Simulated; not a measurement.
Polarisabilities and homonuclear dispersion coefficients (atomic units). Calculated with a radial shooting solver on a logarithmic mesh with Libxc functionals: scalar-relativistic Kohn-Sham, LDA (Slater exchange, Perdew-Wang correlation), spin-polarised, spherical densities, finite nucleus; open shells are filled with parallel spins first (spin-orbit coupling, left out, can overturn this in heavy ions); Fermi nuclear charge, rms radius of each element as measured or else 0.836 A^(1/3) + 0.57 fm. Response by self-consistent Sternheimer equations with the Hartree and adiabatic LDA kernel, the relativistic mass of each level held fixed and spin-orbit coupling left out. For heavy and open-shell atoms this level of theory can miss by tens of per cent. "Uncoupled" leaves out the induced potential. Quadrupole and octupole values are given only where no p, d or f shell is open.

species  configuration  alpha1 (bohr^3)  alpha1, uncoupled  alpha2 (bohr^5)  alpha3 (bohr^7)     C6    C8  recommended alpha1
Ce3+          [Xe] 4f1            7.601              13.40                -                -  46.74     -                   -
Bh3+     [Rn] 5f14 6d4            10.63              16.67                -                -  75.20     -                   -
Ra3+          [Hg] 6p5            10.49              17.55                -                -  81.57     -                   -
S         [Ne] 3s2 3p4            21.26              31.88                -                -  146.7     -        19.4 +/- 0.1
Cf2+         [Rn] 5f10            11.34              28.66                -                -  80.73     -                   -
Tl+               [Hg]            19.33              38.69            89.20            936.8  155.7  3931                   -
Nd2+          [Xe] 4f4            12.92              31.28                -                -  66.41     -                   -

Recommended values: Schwerdtfeger and Nagle, table of static dipole polarisabilities (2023 update), measured or computed.

Run times: 7 timed runs behind this needed 0.64 to 4.1 s of wall time each (median 2.7 s), on one thread (processor not recorded).
